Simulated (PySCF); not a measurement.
This PySCF input asks for the NMR shieldings of `[GeH3][O][Si@@H](C#C)OC`, C3H8GeO2Si; the geometry comes from GFN2-xTB.

```python
import basis_set_exchange as bse
import numpy as np
from pyscf import gto, dft
from pyscf.prop import nmr

atoms = """
C    -0.551309    3.062112   -0.326048
C    -0.412466    1.975157    0.167756
Si   -0.213763    0.281281    0.905408
O    -0.734184   -0.857168   -0.132455
C    -2.034202   -0.987700   -0.622043
O     1.354168   -0.054084    1.131794
Ge    2.569896   -0.973417    0.295211
H    -0.665528    4.017502   -0.753019
H    -0.837271    0.192091    2.222193
H    -2.042886   -1.807074   -1.341362
H    -2.732281   -1.211731    0.188374
H    -2.358510   -0.068090   -1.114983
H     2.058774   -2.358535    0.045011
H     2.891649   -0.257786   -0.982583
H     3.703499   -0.944569    1.272212
"""
names = dict.fromkeys(["C", "Si", "O", "Ge", "H"], "pcSseg-1")
basis = {el: gto.basis.parse(bse.get_basis(n, elements=[el], fmt="nwchem")) for el, n in names.items()}
mol = gto.M(atom=atoms, basis=basis, charge=0, verbose=0)
mf = dft.RKS(mol, xc="PBE0")
mf.grids.level = 2
mf.grids.alignment = dft.numint.BLKSIZE   # the property module wants whole blocks of grid points
mf.conv_tol = 1e-9
mf.kernel()

calc = nmr.RKS(mf)   # GIAO
C = mf.mo_coeff
Co = C[:, mf.mo_occ > 0]
resp = mf.gen_response(singlet=True, hermi=2)
def vind(x):   # induced exchange potential for any number of trial vectors
    d = np.einsum("pi,xij,qj->xpq", C, 2 * x.reshape(-1, C.shape[1], Co.shape[1]), Co, optimize=True)
    return np.einsum("xpq,pi,qj->xij", resp(d - d.transpose(0, 2, 1)), C, Co, optimize=True).ravel()
mo1, _ = nmr.rhf.solve_mo1(calc, with_cphf=vind)
sigma = calc.kernel(mo1)
for i, s in enumerate(sigma):   # ppm
    print("%2d %-2s %9.2f" % (i, mol.atom_pure_symbol(i), np.trace(s) / 3))
```

Question: What are the results?

Answer: 
```
 0 C      89.06
 1 C      97.53
 2 Si    403.17
 3 O     308.49
 4 C     136.08
 5 O     315.98
 6 Ge   1419.55
 7 H      30.00
 8 H      26.97
 9 H      27.76
10 H      27.99
11 H      27.83
12 H      26.67
13 H      26.67
14 H      26.83
```

These numbers come from an equivalent density-fitted implementation of the same equations, which agrees with the script to about 0.01 ppm for H and up to a few tenths of a ppm for heavy atoms, so last digits may differ.

Relativistic effects, spin–orbit coupling among them, are left out; they matter for Ge and for the light atoms bonded to it.

Size and cost of the density-fitted run: 190 basis functions, 35 s wall time on 1 thread of an Arm Neoverse V1, shared host; peak memory 0.79 GiB.
